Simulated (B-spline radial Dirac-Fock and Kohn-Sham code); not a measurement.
# Ac¹⁵⁺: scattering cross sections and density moments

System: Ac¹⁵⁺ in the configuration 1s2 2s2 2p6 3s2 3p6 3d10 4s2 4p6 4d10 4f14 5s2 5p6 5d6.

Input file task.json (cfg lists n, l and occupation; rrms is the nuclear radius in fm):

```json
{"items": [{
  "Z": 89,
  "q": 15,
  "cfg": [[1, 0, 2], [2, 0, 2], [2, 1, 6], [3, 0, 2], [3, 1, 6], [3, 2, 10], [4, 0, 2], [4, 1, 6], [4, 2, 10], [4, 3, 14], [5, 0, 2], [5, 1, 6], [5, 2, 6]],
  "A": 227,
  "rrms": 5.6697,
  "do": ["scatter"],
  "s": [0.0, 0.05, 0.1, 0.15, 0.2, 0.25, 0.3, 0.35, 0.4, 0.45, 0.5, 0.6, 0.7, 0.8, 0.9, 1.0, 1.1, 1.2, 1.4, 1.6, 1.8, 2.0, 2.5, 3.0, 3.5, 4.0, 5.0, 6.0],
  "pz": [0, 0.1, 0.2, 0.3, 0.4, 0.5, 0.6, 0.8, 1.0, 1.2, 1.4, 1.6, 1.8, 2.0, 2.5, 3.0, 4.0, 5.0, 7.0, 10.0, 15.0, 20.0, 30.0, 40.0, 60.0, 100.0],
  "hv_scatter": [1000, 2000, 10000, 20000, 30000, 50000, 100000, 200000]
}]}
```

Command: `python xray_run.py task.json out`

Method: Dirac-Fock orbitals of the configuration average with a finite nucleus. Computed with a radial B-spline solver.

- Sum of ⟨r⟩: 26.33 bohr
- Sum of ⟨r²⟩: 15.90 bohr²
- Sum of ⟨1/r⟩: 731.32 per bohr
- Langevin diamagnetic susceptibility: -12.6 × 10⁻⁶ cm³/mol
- Lamb shielding (α²/3)Σ⟨1/r⟩: 12980 ppm

Coherent scattering is the Thomson cross section weighted by f₀², without anomalous dispersion; incoherent scattering is Klein-Nishina weighted by S. The Lamb formula is the non-relativistic shielding expression. Electron correlation is left out. A dash stands where the photon energy is too low for the impulse approximation behind that column.

| hν (keV) | coherent (b) | incoherent (b) | incoherent per electron (b) |
| --- | --- | --- | --- |
| 1 | 3606 | – | – |
| 2 | 3499 | – | – |
| 10 | 1928 | 9.284 | 0.125 |
| 20 | 953.9 | 16.94 | 0.229 |
| 30 | 565.1 | 21.62 | 0.292 |
| 50 | 274.1 | 26.62 | 0.360 |
| 100 | 89.93 | 29.27 | 0.396 |
| 200 | 26.82 | 27.19 | 0.367 |

Incoherent scattering overtakes coherent scattering between 100 and 200 keV.
